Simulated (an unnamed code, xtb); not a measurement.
Reaction R1 + R2 → P1, each structure at its B3LYP-D3(BJ)/def2-TZVP stationary point, reached from a drawn start (curvature not checked).
P1, H6O4Si (SMILES O.O[SiH](O)O) (charge 0, multiplicity 1):
```csv
atom,x (Å),y (Å),z (Å)
O,0.7146,-0.6171,-0.7385
Si,0.0357,-0.8483,0.7676
O,-0.5645,0.5959,1.1961
O,-1.1029,-2.0256,0.7314
H,0.9647,-1.4013,-1.2343
H,1.0499,-1.3443,1.7055
H,-0.4581,1.3270,0.5580
H,-1.9833,-1.7924,0.4239
O,0.0780,2.1090,-1.0529
H,0.4648,1.2528,-1.3035
H,0.8011,2.7441,-1.0533
```
R1: H4O3Si (SMILES O[SiH](O)O), charge 0, multiplicity 1.
R2: H2O (SMILES O), charge 0, multiplicity 1.

P less R. No zero-point or thermal terms. One arrangement of each flexible species, with no search for the lowest. No counterpoise correction.

The values were computed with the unnamed code (Gaussian orbitals); xtb for the GFN methods. All values are computed, each at the level named.

Task: One of these levels gives -32.9 kJ/mol for the reaction energy. Name it.
A) BLYP/def2-TZVPPD
B) HF/aug-cc-pV(Q+d)Z
C) GFN1-xTB
D) PBE/def2-TZVPPD

Result: A, BLYP/def2-TZVPPD. The others give -16.9 (GFN1-xTB), -22.2 (HF/aug-cc-pV(Q+d)Z), -40.5 (PBE/def2-TZVPPD)

The unnamed code is a first-principles code.
